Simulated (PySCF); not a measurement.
Isomers of C4H9FGe, mass 149.990 u with the commonest isotopes. Theory: PBE0-D3(BJ)/def2-SVP geometry optimisation, gas phase in PySCF 2.14.0. One conformer each, none proved a minimum here; rigid rotors.

Question: Order these by out-of-plane moment Σ m c² = (Ia + Ib − Ic)/2, smallest first.
A. `[F:1][C@H:2]1[CH2:3][CH2:4][GeH2:5][CH2:6]1` with F1–C2–C3–C4 65°, C2–C3–C4–Ge5 35°, C3–C4–Ge5–C6 -10°, C4–Ge5–C6–C2 -16°
B. `[CH2:1]=[C:2]([CH3:3])[Ge@@H:4]([CH3:5])[F:6]` with C1–C2–Ge4–C5 -115°
C. `[CH3:1][Ge@H:2]1[CH2:3][C@@H:4]([F:5])[CH2:6]1` with C1–Ge2–C3–C4 92°, Ge2–C3–C4–F5 -89°, C3–C4–C6–Ge2 -25°, C1–Ge2–C6–C4 -92°

Answer: B (29.89 u·Å²), A (41.27 u·Å²), C (48.96 u·Å²).

Question: Order these by rotational constant A, smallest first.
A. `[CH2:1]=[C:2]([CH3:3])[Ge@@H:4]([CH3:5])[F:6]` with C1–C2–Ge4–C5 -115°
B. `[CH3:1][Ge@H:2]1[CH2:3][C@@H:4]([F:5])[CH2:6]1` with C1–Ge2–C3–C4 92°, Ge2–C3–C4–F5 -89°, C3–C4–C6–Ge2 -25°, C1–Ge2–C6–C4 -92°
C. `[F:1][C@H:2]1[CH2:3][CH2:4][GeH2:5][CH2:6]1` with F1–C2–C3–C4 65°, C2–C3–C4–Ge5 35°, C3–C4–Ge5–C6 -10°, C4–Ge5–C6–C2 -16°

Answer: A (3358 MHz), B (3766 MHz), C (3904 MHz).

Question: Order these by dipole moment, largest first.
A. `[F:1][C@H:2]1[CH2:3][CH2:4][GeH2:5][CH2:6]1` with F1–C2–C3–C4 65°, C2–C3–C4–Ge5 35°, C3–C4–Ge5–C6 -10°, C4–Ge5–C6–C2 -16°
B. `[CH3:1][Ge@H:2]1[CH2:3][C@@H:4]([F:5])[CH2:6]1` with C1–Ge2–C3–C4 92°, Ge2–C3–C4–F5 -89°, C3–C4–C6–Ge2 -25°, C1–Ge2–C6–C4 -92°
C. `[CH2:1]=[C:2]([CH3:3])[Ge@@H:4]([CH3:5])[F:6]` with C1–C2–Ge4–C5 -115°

Answer: C (2.64 D), A (1.64 D), B (1.24 D).

| SMILES | point group | Ia (u·Å²) | Ib (u·Å²) | Ic (u·Å²) | κ | μa (D) | μb (D) | μc (D) |
| --- | --- | --- | --- | --- | --- | --- | --- | --- |
| F[C@H]1C[CH2][GeH2][CH2]1 | C1 | 129.46 | 273.16 | 320.09 | -0.77 | 0.08 | 0.50 | 1.56 |
| [CH3][Ge@H]1[CH2][C@@H](F)[CH2]1 | Cs | 134.19 | 261.58 | 297.86 | -0.77 | 0.68 | 1.03 | 0.00 |
| C=[C](C)[Ge@@H]([CH3])[F] | C1 | 150.52 | 264.08 | 354.81 | -0.49 | 1.20 | 2.35 | 0.10 |

Time and hardware: 3 timed runs behind this (PBE0-D3(BJ)/def2-SVP geometry optimisation; inputs of 15 atoms) took 78 s to 2.3 min of wall time each, on one thread of Arm Neoverse N1 or Arm Neoverse V2 (where recorded). Some hosts were shared with other jobs, which can slow a run.
